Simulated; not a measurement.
Results of a calculation; reference values are marked as such.
Task: Pu+, configuration [Rn] 5f6 7s1. Level of theory: Dirac Kohn-Sham, PBE, spin-unpolarised, spherical densities, point nucleus; open shells fill j = l - 1/2 first (a radial shooting solver on a logarithmic mesh with Libxc functionals). Some entries of the table are withheld. Estimate them.

orbital  occ.  eigenvalue (eV)  <r> (bohr)
1s1/2       2        -122108.2     0.01320
2s1/2       2        -22993.35     0.05462
2p1/2       2        -22179.12     0.04412
2p3/2       4        -17914.03     0.05464
3s1/2       2        -5846.454      0.1424
3p1/2       2        -5477.911      0.1336
3p3/2       4        -4489.490      0.1525
3d3/2       4        -3914.043      0.1313
3d5/2       6        -3716.111      0.1369
4s1/2       2        -1510.904      0.3089
4p1/2       2        -1344.082      0.3069
4p3/2       4        -1083.592      0.3440
4d3/2       4        -820.4387      0.3398
4d5/2       6        -772.9047      0.3508
4f5/2       6              (1)      0.3380
4f7/2       8              (2)      0.3433
5s1/2       2        -341.0409      0.6399
5p1/2       2        -275.3540      0.6643
5p3/2       4        -212.1908      0.7440
5d3/2       4        -116.5359         (3)
5d5/2       6        -107.1670         (4)
6s1/2       2         -54.6349         (5)
6p1/2       2         -35.8364       1.597
6p3/2       4         -26.0228       1.854
7s1/2       1          -8.8944       3.785
5f5/2       6          -8.1982         (6)
5f7/2       0          -7.1958         (7)

Result: 
(1) 4f5/2 eigenvalue (eV): -426.7122
(2) 4f7/2 eigenvalue (eV): -414.0949
(3) 5d3/2 <r> (bohr): 0.8289
(4) 5d5/2 <r> (bohr): 0.8572
(5) 6s1/2 <r> (bohr): 1.422
(6) 5f5/2 <r> (bohr): 1.404
(7) 5f7/2 <r> (bohr): 1.465

The run behind this took 0.29 s on one thread of Arm Neoverse N1. The host was shared, so the time is rough.
